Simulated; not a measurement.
B3LYP has the VWN-RPA correlation part, as in Gaussian. 

# Si29H34O (one Si=O double bond) (charge 0, multiplicity 1)

All values below come from B3LYP-D3(BJ)/def2-SVP // PBE-D3(BJ)/def2-SVP run with an electronic-structure code.

```
Property                                                        Value
--------------------------------------  -----------------------------
HOMO                                                         -6.34 eV
dipole moment                                                  5.26 D
LUMO                                                         -2.34 eV
HOMO–LUMO gap                                                 4.01 eV
vertical ionisation energy (Delta-SCF)                        7.50 eV
vertical electron affinity (Delta-SCF)                        1.26 eV
total energy                                            -231010.28 eV
cost                                    around 2.5 core-hours (rough)
```

Bonded distances (Å): O1–Si2 1.566, Si2–Si3 2.377, Si2–Si7 2.377, Si3–Si4 2.362, Si3–Si22 2.356, Si3–H31 1.509, Si4–Si5 2.361, Si4–H32 1.510, Si4–H33 1.504, Si5–Si6 2.361, Si5–Si15 2.361, Si5–H34 1.512, Si6–Si7 2.362, Si6–H35 1.510, Si6–H36 1.504, Si7–Si8 2.356, Si7–H37 1.509, Si8–Si9 2.356, Si8–Si27 2.355, Si8–Si30 2.353, Si9–Si10 2.359, Si9–Si14 2.358, Si9–H38 1.511, Si10–Si11 2.359, Si10–H39 1.505, Si10–H40 1.510, Si11–Si12 2.361, Si11–Si29 2.359, Si11–H41 1.512, Si12–Si13 2.361, Si12–H42 1.504, Si12–H43 1.511, Si13–Si14 2.358, Si13–Si15 2.359, Si13–H44 1.511, Si14–H45 1.504, Si14–H46 1.510, Si15–Si16 2.359, Si15–Si30 2.350, Si16–Si17 2.361, Si16–Si21 2.358, Si16–H47 1.511, Si17–Si18 2.361, Si17–H48 1.511, Si17–H49 1.504, Si18–Si19 2.358, Si18–Si29 2.359, Si18–H50 1.512, Si19–Si20 2.359, Si19–H51 1.505, Si19–H52 1.510, Si20–Si21 2.358, Si20–Si22 2.356, Si20–H53 1.511, Si21–H54 1.504, Si21–H55 1.510, Si22–Si23 2.355, Si22–Si30 2.353, Si23–Si24 2.356, Si23–Si28 2.353, Si23–H56 1.511, Si24–Si25 2.360, Si24–H57 1.510, Si24–H58 1.504, Si25–Si26 2.360, Si25–Si29 2.362, Si25–H59 1.511, Si26–Si27 2.356, Si26–H60 1.510, Si26–H61 1.504, Si27–Si28 2.353, Si27–H62 1.511, Si28–H63 1.543, Si28–H64 1.507, Si29–Si30 2.351. Bond angles (°): O1–Si2–Si3 123.1, O1–Si2–Si7 123.1, Si3–Si2–Si7 110.4, Si2–Si3–Si4 103.3, Si2–Si3–Si22 111.6, Si2–Si3–H31 110.0, Si4–Si3–Si22 111.3, Si4–Si3–H31 110.6, Si22–Si3–H31 109.9, Si3–Si4–Si5 109.5, Si3–Si4–H32 108.1, Si3–Si4–H33 111.1, Si5–Si4–H32 107.0, Si5–Si4–H33 112.7, H32–Si4–H33 108.1, Si4–Si5–Si6 102.0, Si4–Si5–Si15 113.6, Si4–Si5–H34 109.2, Si6–Si5–Si15 113.6, Si6–Si5–H34 109.2, Si15–Si5–H34 108.9, Si5–Si6–Si7 109.5, Si5–Si6–H35 107.0, Si5–Si6–H36 112.7, Si7–Si6–H35 108.1, Si7–Si6–H36 111.1, H35–Si6–H36 108.1, Si2–Si7–Si6 103.3, Si2–Si7–Si8 111.6, Si2–Si7–H37 110.0, Si6–Si7–Si8 111.3, Si6–Si7–H37 110.6, Si8–Si7–H37 109.9, Si7–Si8–Si9 110.6, Si7–Si8–Si27 105.6, Si7–Si8–Si30 110.2, Si9–Si8–Si27 110.4, Si9–Si8–Si30 110.7, Si27–Si8–Si30 109.2, Si8–Si9–Si10 111.4, Si8–Si9–Si14 112.0, Si8–Si9–H38 108.0, Si10–Si9–Si14 105.2, Si10–Si9–H38 110.1, Si14–Si9–H38 110.3, Si9–Si10–Si11 108.7, Si9–Si10–H39 111.8, Si9–Si10–H40 108.1, Si11–Si10–H39 112.5, Si11–Si10–H40 107.5, H39–Si10–H40 108.1, Si10–Si11–Si12 103.0, Si10–Si11–Si29 112.8, Si10–Si11–H41 109.9, Si12–Si11–Si29 112.6, Si12–Si11–H41 109.7, Si29–Si11–H41 108.8, Si11–Si12–Si13 109.7, Si11–Si12–H42 112.5, Si11–Si12–H43 106.9, Si13–Si12–H42 112.6, Si13–Si12–H43 107.0, H42–Si12–H43 107.8, Si12–Si13–Si14 103.0, Si12–Si13–Si15 112.7, Si12–Si13–H44 109.6, Si14–Si13–Si15 112.8, Si14–Si13–H44 109.9, Si15–Si13–H44 108.8, Si9–Si14–Si13 108.5, Si9–Si14–H45 112.0, Si9–Si14–H46 107.8, Si13–Si14–H45 112.5, Si13–Si14–H46 107.6, H45–Si14–H46 108.2, Si5–Si15–Si13 110.5, Si5–Si15–Si16 110.5, Si5–Si15–Si30 108.3, Si13–Si15–Si16 108.7, Si13–Si15–Si30 109.4, Si16–Si15–Si30 109.4, Si15–Si16–Si17 112.7, Si15–Si16–Si21 112.8, Si15–Si16–H47 108.8, Si17–Si16–Si21 103.0, Si17–Si16–H47 109.6, Si21–Si16–H47 109.9, Si16–Si17–Si18 109.7, Si16–Si17–H48 107.0, Si16–Si17–H49 112.6, Si18–Si17–H48 106.9, Si18–Si17–H49 112.5, H48–Si17–H49 107.8, Si17–Si18–Si19 103.0, Si17–Si18–Si29 112.6, Si17–Si18–H50 109.7, Si19–Si18–Si29 112.7, Si19–Si18–H50 109.9, Si29–Si18–H50 108.8, Si18–Si19–Si20 108.7, Si18–Si19–H51 112.5, Si18–Si19–H52 107.5, Si20–Si19–H51 111.8, Si20–Si19–H52 108.1, H51–Si19–H52 108.1, Si19–Si20–Si21 105.2, Si19–Si20–Si22 111.4, Si19–Si20–H53 110.1, Si21–Si20–Si22 112.0, Si21–Si20–H53 110.3, Si22–Si20–H53 108.0, Si16–Si21–Si20 108.5, Si16–Si21–H54 112.6, Si16–Si21–H55 107.5, Si20–Si21–H54 112.0, Si20–Si21–H55 107.8, H54–Si21–H55 108.2, Si3–Si22–Si20 110.6, Si3–Si22–Si23 105.6, Si3–Si22–Si30 110.2, Si20–Si22–Si23 110.4, Si20–Si22–Si30 110.7, Si23–Si22–Si30 109.2, Si22–Si23–Si24 113.6, Si22–Si23–Si28 104.3, Si22–Si23–H56 109.3, Si24–Si23–Si28 109.0, Si24–Si23–H56 110.9, Si28–Si23–H56 109.3, Si23–Si24–Si25 108.9, Si23–Si24–H57 108.4, Si23–Si24–H58 110.7, Si25–Si24–H57 107.4, Si25–Si24–H58 113.3, H57–Si24–H58 108.0, Si24–Si25–Si26 100.9, Si24–Si25–Si29 113.8, Si24–Si25–H59 109.5, Si26–Si25–Si29 113.7, Si26–Si25–H59 109.5, Si29–Si25–H59 109.1, Si25–Si26–Si27 108.9, Si25–Si26–H60 107.4, Si25–Si26–H61 113.3, Si27–Si26–H60 108.4, Si27–Si26–H61 110.7, H60–Si26–H61 108.0, Si8–Si27–Si26 113.7, Si8–Si27–Si28 104.3, Si8–Si27–H62 109.3, Si26–Si27–Si28 109.0, Si26–Si27–H62 110.9, Si28–Si27–H62 109.3, Si23–Si28–Si27 111.1, Si23–Si28–H63 105.9, Si23–Si28–H64 113.6, Si27–Si28–H63 105.9, Si27–Si28–H64 113.6, H63–Si28–H64 105.9, Si11–Si29–Si18 109.1, Si11–Si29–Si25 109.8, Si11–Si29–Si30 109.4, Si18–Si29–Si25 109.8, Si18–Si29–Si30 109.4, Si25–Si29–Si30 109.4, Si8–Si30–Si15 108.6, Si8–Si30–Si22 111.9, Si8–Si30–Si29 108.6, Si15–Si30–Si22 108.6, Si15–Si30–Si29 110.4, Si22–Si30–Si29 108.6.
Charge 0, spin multiplicity 1.
